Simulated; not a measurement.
Computed with an electronic-structure code on PBE0-D4/def2-TZVP structures; ΔE is electronic, products minus reactants. CBS: MP2 limit from def2 TZ/QZ plus the TZ coupled-cluster correction, frozen cores. DFT in def2-TZVPP. Scalar relativity is left out up to krypton. One conformer a species, not always the lowest.

`[NH2][Zn][AlH][F]` + `C[CH2][Al]([OH])[SH]` → `C[CH2][Zn][NH2]` + `[OH][Al]([SH])[AlH][F]`  (redistribution)

```tsv
level	ΔE (kJ/mol)
r2SCAN-D4	48.2
PBE-QIDH	42.9
BLYP	44.6
LC-ωPBE	42.3
MP2/def2-SVP	44.4
MP2/def2-TZVPP	39.7
CCSD/def2-TZVPP	42.1
HF/def2-QZVPP	55.0
```

**Question.** What does CCSD(T)/CBS give? (An estimate is asked.)

**Answer.** The calculation gave: +42.7 kJ/mol. The listed levels differ from it by 5.5, 0.2, 1.9, -0.4, 1.7, -3.0, -0.6, 12.3 kJ/mol.

Largest T1 diagnostic among the species: 0.016.

In def2-TZVPP, CCSD(T) changes the Hartree–Fock value by −14.7 kJ/mol (the triples alone add −1.9 kJ/mol) and MP2 by −15.2 kJ/mol. From PBE to PBE0 (25 % exact exchange), in def2-TZVPP and without D4, ΔE moves by +3.1 kJ/mol.

Wall-clock times of runs on species here: PBE0-D4/def2-TZVP vibrational analysis (4 runs), 91 s to 2.9 min each. They ran on 2 to 4 threads of various AMD EPYC and Arm Neoverse processors, plus one NVIDIA H100 GPU for one of the runs. Shared hosts and GPUs; development build.
